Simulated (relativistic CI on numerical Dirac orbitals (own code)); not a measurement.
**Radial parameters of Lv⁹⁸⁺**

Computed by Dirac-Coulomb-Breit CI, separate exchange-only KLI orbitals for each configuration, a model potential for QED, unscaled Slater integrals (own radial code, finite nucleus).

Slater integrals F^k, G^k are unscaled and averaged over j, outside the closed core [Ne]; ζ comes from projecting the Hamiltonian with its Breit term on Σ l·s of the shell.

- 3s2 3p5 3d: ζ(3p) = 1.9387e+07, F^2(3p,3d) = 935730, G^1(3p,3d) = 995390, G^3(3p,3d) = 659220, ζ(3d) = 1.9947e+06 cm⁻¹; <r>(3p) = 0.1021, <r^2>(3p) = 0.01232, <r>(3d) = 0.09552, <r^2>(3d) = 0.01056 (bohr units).
- 3s 3p6 3d: G^2(3s,3d) = 870320, ζ(3d) = 2.0021e+06 cm⁻¹; <r>(3s) = 0.09581, <r^2>(3s) = 0.01067, <r>(3d) = 0.09551, <r^2>(3d) = 0.01056 (bohr units).
- 3s2 3p5 4s: ζ(3p) = 1.9472e+07, G^1(3p,4s) = 152930 cm⁻¹; <r>(3p) = 0.1018, <r^2>(3p) = 0.01227, <r>(4s) = 0.1854, <r^2>(4s) = 0.03908 (bohr units).

Averages of the first 10 configurations, taken without configuration mixing, which lowers the lowest level and can move excited configurations by several eV; other configurations of the list can lie among them:

```tsv
Configuration	Parity	States	Average energy above the lowest level (eV)
3s2 3p6	even	1	1.6
3s2 3p5 3d	odd	60	2035.1
3s 3p6 3d	even	20	4863.1
3s2 3p5 4s	odd	12	7255.7
3s2 3p5 4p	even	36	8358.9
3s2 3p5 4d	odd	60	9185.2
3s2 3p5 4f	even	84	9504.4
3s 3p6 4s	even	4	10095.1
3p6 3d2	even	45	9747.1
3p5 3d3	odd	720	11775.4
```

Cost: the run behind this took 0.84 s of wall time on one thread of Intel Xeon 6975P-C (Granite Rapids). The host was shared with other jobs, which can slow a run.
